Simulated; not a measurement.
Input (B3LYP-D3(BJ)/def2-TZVP):

Input:
```yaml
crystal:
  periodic: [false, false, false]
  atoms:
    - {symbol: C, position_ang: [1.41033762, 0.12358498, 0.48727386]}
    - {symbol: C, position_ang: [0.25372096, 0.01211256, 0.08155613]}
    - {symbol: C, position_ang: [-1.00312851, -0.10575844, -0.35520355]}
    - {symbol: H, position_ang: [2.40994074, 0.22862853, 0.84189533]}
    - {symbol: H, position_ang: [-1.49894836, 0.72415626, -0.85880009]}
    - {symbol: H, position_ang: [-1.56127623, -1.03164234, -0.21655354]}
basis:
  gaussian:
    orbitals: def2-TZVP
hamiltonian:
  xc: b3lyp
  dispersion: d3bj
total_charge: 1
relax: {f_tol: 0.002, max_steps: 150}
```

Output:

```
WARN dft: RAYON_NUM_THREADS=1 ignored (pool sized by the plan → 1); use --threads N
Functional definition: B3LYP
integrals: 0.02 GiB planned
672 factors; their error is unknown
mean field: 0.28 GiB planned
mean field evaluation 1: about -3141.4353 eV, gradient 5.8e1 eV
mean field evaluation 2: about -3139.3808 eV, gradient 6.1e1 eV
mean field evaluation 4: about -3149.1066 eV, gradient 8.2e0 eV
mean field evaluation 8: about -3149.2795 eV, gradient 4.8e-1 eV
mean field evaluation 16: about -3149.2798 eV, gradient 1.4e-5 eV
mean field -3149.27980029 eV, -115.7338980021 hartree, gradient 1.4e-5 eV, S^2 0.000000; 0 other end points of the search recorded, 0 dependent functions left out
the calculation of the forces begins
reference -3149.28000271 eV, -115.7339054408 hartree; 10, 10 occupied and 101, 101 virtual orbitals, 672 factors
relax step   1: F+E_penalty+E_count = -3149.41568036 eV  Δ(F+E_penalty+E_count) = +0.000e0 eV  max|allowed force component| = 8.850e-1 eV/Å  Δτ_max = 0.0000 Å  (28 SCF iters, accepted)
these checks for a lower state are left out or cut short: starts, cluster_reference, orbital_swaps, neighbouring_geometries, increment
integrals: 0.02 GiB planned
672 factors; their error is unknown
mean field: 0.28 GiB planned
mean field -3149.27811508 eV, -115.7338360718 hartree, gradient 9.3e-6 eV, S^2 0.000000; 0 other end points of the search recorded, 0 dependent functions left out
the calculation of the forces begins
reference -3149.27831739 eV, -115.7338435065 hartree; 10, 10 occupied and 101, 101 virtual orbitals, 672 factors
relax step   2: F+E_penalty+E_count = -3149.41403651 eV  Δ(F+E_penalty+E_count) = +1.644e-3 eV  max|allowed force component| = 3.990e-1 eV/Å  Δτ_max = 0.0232 Å  (32 SCF iters, rejected (line search))
these checks for a lower state are left out or cut short: starts, cluster_reference, orbital_swaps, neighbouring_geometries, increment
integrals: 0.02 GiB planned
672 factors; their error is unknown
mean field: 0.28 GiB planned
mean field -3149.28325678 eV, -115.7340250258 hartree, gradient 9.1e-6 eV, S^2 0.000000; 0 other end points of the search recorded, 0 dependent functions left out
the calculation of the forces begins
reference -3149.28345907 eV, -115.7340324598 hartree; 10, 10 occupied and 101, 101 virtual orbitals, 672 factors
relax step   3: F+E_penalty+E_count = -3149.41917277 eV  Δ(F+E_penalty+E_count) = -3.492e-3 eV  max|allowed force component| = 2.583e-1 eV/Å  Δτ_max = 0.0048 Å  (33 SCF iters, accepted)
these checks for a lower state are left out or cut short: starts, cluster_reference, orbital_swaps, neighbouring_geometries, increment
integrals: 0.02 GiB planned
672 factors; their error is unknown
mean field: 0.28 GiB planned
mean field evaluation 32: about -3149.2955 eV, gradient 1.3e-3 eV
mean field -3149.28402066 eV, -115.7340530977 hartree, gradient 9.2e-6 eV, S^2 0.000000; 0 other end points of the search recorded, 0 dependent functions left out
the calculation of the forces begins
reference -3149.28422291 eV, -115.7340605304 hartree; 10, 10 occupied and 101, 101 virtual orbitals, 672 factors
relax step   4: F+E_penalty+E_count = -3149.41990737 eV  Δ(F+E_penalty+E_count) = -7.346e-4 eV  max|allowed force component| = 4.352e-2 eV/Å  Δτ_max = 0.0057 Å  (34 SCF iters, accepted)
these checks for a lower state are left out or cut short: starts, cluster_reference, orbital_swaps, neighbouring_geometries, increment
integrals: 0.02 GiB planned
672 factors; their error is unknown
mean field: 0.28 GiB planned
mean field -3149.28403540 eV, -115.7340536397 hartree, gradient 9.2e-6 eV, S^2 0.000000; 0 other end points of the search recorded, 0 dependent functions left out
the calculation of the forces begins
reference -3149.28423766 eV, -115.7340610723 hartree; 10, 10 occupied and 101, 101 virtual orbitals, 672 factors
relax step   5: F+E_penalty+E_count = -3149.41994156 eV  Δ(F+E_penalty+E_count) = -3.419e-5 eV  max|allowed force component| = 4.583e-3 eV/Å  Δτ_max = 0.0017 Å  (35 SCF iters, accepted)
these checks for a lower state are left out or cut short: starts, cluster_reference, orbital_swaps, neighbouring_geometries, increment
integrals: 0.02 GiB planned
672 factors; their error is unknown
mean field: 0.28 GiB planned
mean field -3149.28403803 eV, -115.7340537360 hartree, gradient 9.2e-6 eV, S^2 0.000000; 0 other end points of the search recorded, 0 dependent functions left out
the calculation of the forces begins
reference -3149.28424027 eV, -115.7340611685 hartree; 10, 10 occupied and 101, 101 virtual orbitals, 672 factors
relax step   6: F+E_penalty+E_count = -3149.41994274 eV  Δ(F+E_penalty+E_count) = -1.183e-6 eV  max|allowed force component| = 2.258e-4 eV/Å  Δτ_max = 0.0002 Å  (34 SCF iters, accepted)
integrals: 0.02 GiB planned
672 factors; their error is unknown
mean field: 0.28 GiB planned
mean field evaluation 64: about -3149.2954 eV, gradient 2.5e-1 eV
mean field -3149.28403803 eV, -115.7340537360 hartree, gradient 9.2e-6 eV, S^2 0.000000; 1 other end points of the search recorded, 0 dependent functions left out
the calculation of the forces begins
reference -3149.28424027 eV, -115.7340611685 hartree; 10, 10 occupied and 101, 101 virtual orbitals, 672 factors
Total energy: -3149.42014499 eV, -115.7390555748 hartree
Atom 0 at     1.405010     0.126526     0.487771 Å, force     0.000226     0.000166    -0.000057 eV/Å
Atom 1 at     0.254590     0.016122     0.085182 Å, force    -0.000141    -0.000077    -0.000010 eV/Å
Atom 2 at    -1.006055    -0.104901    -0.355989 Å, force    -0.000152     0.000038    -0.000061 eV/Å
Atom 3 at     2.414527     0.223488     0.840998 Å, force    -0.000046    -0.000080     0.000065 eV/Å
Atom 4 at    -1.500234     0.723534    -0.861306 Å, force     0.000081     0.000030     0.000021 eV/Å
Atom 5 at    -1.557193    -1.033688    -0.216488 Å, force     0.000033    -0.000077     0.000043 eV/Å
Dipole moment:    -0.084148    -0.008067    -0.029459 e Å
```
